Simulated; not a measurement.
Results of a calculation; reference values are marked as such.
Ionisation ladder of mercury, from Hg8+ to Hg16+. Each ion is in the ground configuration listed by NIST, and IE = E(next ion) - E(this ion). Level of theory: Dirac Kohn-Sham, PBE, spin-unpolarised, spherical densities, finite nucleus; open shells fill j = l - 1/2 first; Fermi nuclear charge, rms radius 5.4648 fm (a radial shooting solver on a logarithmic mesh with Libxc functionals).

species	configuration	E (hartree)	IE, Delta-SCF (eV)	-e(HOMO) (eV)	HOMO	<r> HOMO (bohr)	IE, NIST (eV)	kind	error (eV)
Hg8+	[Xe] 4f14 5d4	-19640.2001	134.76	125.51	5d3/2	1.19	134	theory	+0.8
Hg9+	[Xe] 4f14 5d3	-19635.2476	153.67	144.12	5d3/2	1.16	153	theory	+0.7
Hg10+	[Xe] 4f14 5d2	-19629.6004	173.12	163.30	5d3/2	1.14	173	theory	+0.1
Hg11+	[Xe] 4f14 5d1	-19623.2385	193.08	183.02	5d3/2	1.12	193	semi-emp.	+0.4
Hg12+	[Xe] 4f14	-19616.1428	276.19	264.71	5p3/2	0.973	277	semi-emp.	-0.7
Hg13+	[Kr] 4d10 4f14 5s2 5p5	-19605.9932	299.37	287.72	5p3/2	0.961	307	theory	-7.6
Hg14+	[Kr] 4d10 4f14 5s2 5p4	-19594.9915	322.90	311.08	5p3/2	0.949	332	theory	-9.1
Hg15+	[Kr] 4d10 4f14 5s2 5p3	-19583.1253	346.74	334.77	5p3/2	0.938	357	theory	-10.3
Hg16+	[Kr] 4d10 4f14 5s2 5p2	-19570.3829	396.76	383.85	5p1/2	0.870	402	theory	-5.2

Reference values: NIST Atomic Spectra Database (exp. = measured, semi-emp. = semi-empirical, theory = theoretical value adopted there). Errors are taken from the NIST values before rounding. The ionisation energy per charge of the ion left behind rises most, in proportion, at Hg12+ ([Xe] 4f14), from 16.090 to 21.245 eV. Spin polarisation and multiplet splitting are left out, so open shells lie too high by an amount that depends on their filling.

Beside tabulated values, note that spin-unpolarised runs miss the spin-polarisation part of the exchange energy of open shells.

Time and hardware: 10 timed runs behind this took 0.14 to 2.9 s of wall time each (median 0.15 s), on one thread (processor not recorded).
